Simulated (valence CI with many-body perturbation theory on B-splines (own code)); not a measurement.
# Og85+: fill in the table

Calculated by valence CI with perturbative core correlation (CI+MBPT): five valence electrons over a frozen Dirac-Fock core [Ar] 3d10, a basis of 9 s, 9 p, 8 d, 6 f, 3 g, 1 h functions for each j, with the one-electron correlation potential Σ1, the two-electron term Σ2, the three-electron term Σ3, Breit, model QED; selected CI, second order for the rest (own B-spline code, finite nucleus).

The last digits are not significant, and no measured levels were compared; by estimate large intervals hold to a few tenths of a per cent, small ones and those within an open d or f shell to about a per cent. Among the levels kept, up to 640 cm⁻¹ of a level comes from second order outside the variational space, and about a tenth of that is noise between levels of different J, which matters for small intervals. The start configuration was taken from a lighter ion of the sequence.

```csv
Level,E (eV)
(4s^2 4p1/2^2 4p3/2) J=3/2,0.0
(4s^2 4p1/2^2 4d3/2) J=3/2,323.7
(4s^2 4p1/2^2 4d5/2) J=5/2,558.5
(4s^2 4p1/2^2 4f5/2) J=5/2,899.1
(4s^2 4p1/2^2 4f7/2) J=7/2,975.7
(4s^2 4p1/2 4p3/2^2) J=3/2,?
(4s^2 4p1/2 4p3/2^2) J=5/2,1308.1
(4s^2 4p1/2 4p3/2^2) J=1/2,?
(4s 4p1/2^2 4p3/2^2) J=5/2,1524.8
(4s 4p1/2^2 4p3/2^2) J=1/2,1554.1
(4s 4p1/2^2 4p3/2^2) J=3/2,1555.4
(4s^2 4p1/2 4p3/2 4d3/2) J=5/2 [a],?
(4s^2 4p1/2 4p3/2 4d3/2) J=3/2 [a],?
(4s^2 4p1/2 4p3/2 4d3/2) J=1/2 [a],1622.3
(4s^2 4p1/2 4p3/2 4d3/2) J=7/2,1630.0
(4s^2 4p1/2 4p3/2 4d3/2) J=5/2 [b],1658.8
(4s^2 4p1/2 4p3/2 4d3/2) J=3/2 [b],?
(4s^2 4p1/2 4p3/2 4d3/2) J=1/2 [b],?
(4s^2 4p1/2 4p3/2 4d5/2) J=7/2 [a],1839.5
(4s 4p1/2^2 4p3/2 4d3/2) J=5/2 [a],1844.9
```

Levels are named by their leading jj configuration (3d3/2^4 stands for four electrons in 3d with j = 3/2), which in mixed levels can hold well under half, so a name can repeat and another be missing. Letters in brackets count levels of one name in rising energy.

**Question.** The levels stand in rising order. What does the calculation give for the missing energies?

**Answer.** (4s^2 4p1/2 4p3/2^2) J=3/2 1299.3; (4s^2 4p1/2 4p3/2^2) J=1/2 1321.7; (4s^2 4p1/2 4p3/2 4d3/2) J=5/2 [a] 1619.8; (4s^2 4p1/2 4p3/2 4d3/2) J=3/2 [a] 1622.0; (4s^2 4p1/2 4p3/2 4d3/2) J=3/2 [b] 1662.8; (4s^2 4p1/2 4p3/2 4d3/2) J=1/2 [b] 1664.6.

The calculation behind this took 6.9 min of wall time on one thread of Arm Neoverse N1. The host was shared with other jobs.
